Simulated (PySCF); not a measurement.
# A fit for the $^{33}$S shielding

GIAO PBE0/pcSseg-1 on GFN2-xTB geometries (PySCF 2.14, gas phase, non-relativistic):

```tsv
SMILES	IAO charge (e) of S	σ(S) (ppm)
CS/C(=C\C[SiH3])[SiH2]F	0.132	498.3
CS/C(=C\C(C)C)[SiH2]F	0.136	492.9
C=C([SiH2]F)SC	0.149	482.9
C=CC/C=C(/[SiH2]F)SC	0.137	490.4
CS/C(=C/C(F)(F)F)[SiH2]F	0.235	449.1
```

Problem. Fit σ(S) as a line in the IAO charge of S. How well does it hold?

Solution. σ = 552.8 − 444.2 x, with x in e; correlation -0.99, rms deviation 2.6 ppm, largest 4.1 ppm at `CS/C(=C\C[SiH3])[SiH2]F`. A charge says how many electrons sit at the atom, not how easily they circulate, so such a line holds only within like compounds.

Problem. A further member, `C=C/C=C(/[SiH2]F)SC`, has x = 0.156. What does the line predict, and what does the calculation give?

Solution. The line gives 483.5 ppm; the calculation 467.2 ppm, a difference of -16.3 ppm, outside the usual scatter of the fit.

Cost: 6 timed runs behind this (PBE0/pcSseg-1 NMR shielding; inputs of 13 to 22 atoms) took 17 to 79 s of wall time each (median 48 s), on one thread of various Arm Neoverse and Intel Xeon processors. The hosts were shared, so the times are rough.
